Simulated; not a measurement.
Values are calculated unless marked as measured or tabulated.
Species: Po+. Configuration: [Hg] 6p3. Code: a radial shooting solver on a logarithmic mesh with Libxc functionals. Model: Dirac Kohn-Sham, LDA (Slater exchange, Perdew-Wang correlation), spin-unpolarised, spherical densities, finite nucleus; open shells fill j = l - 1/2 first; Fermi nuclear charge, rms radius 5.5628 fm.

Normalised radial functions P(r) = r R(r) (large component), r in bohr:

r,5p1/2,6p1/2
0.002518,0.0369,0.0120
0.004304,0.0673,0.0220
0.007356,0.1241,0.0405
0.01267,0.2200,0.0718
0.02166,0.3295,0.1075
0.03702,0.3194,0.1039
0.06378,-0.0461,-0.0158
0.109,-0.4918,-0.1600
0.1863,0.0649,0.0262
0.321,0.6815,0.2112
0.5487,-0.7146,-0.2593
0.9377,-1.1632,-0.1313
1.616,-0.2748,0.6307
2.761,-0.0107,0.6092
4.72,0.0000,0.1639
8.131,0.0000,0.0081
13.9,0.0000,0.0000
23.75,0.0000,0.0000
40.92,0.0000,0.0000

5p1/2: eigenvalue -134.05 eV, 3 radial nodes at r = 0.0609, 0.180, 0.439 bohr, <r> = 0.858 bohr, 90 % of the charge inside 1.23 bohr. 6p1/2: eigenvalue -14.863 eV, 4 radial nodes at r = 0.0607, 0.179, 0.425, 1.03 bohr, <r> = 2.42 bohr, 90 % of the charge inside 3.57 bohr.

Timing: the calculation behind this took 0.17 s (wall time) on one thread of Arm Neoverse V2. The host was shared with other jobs.
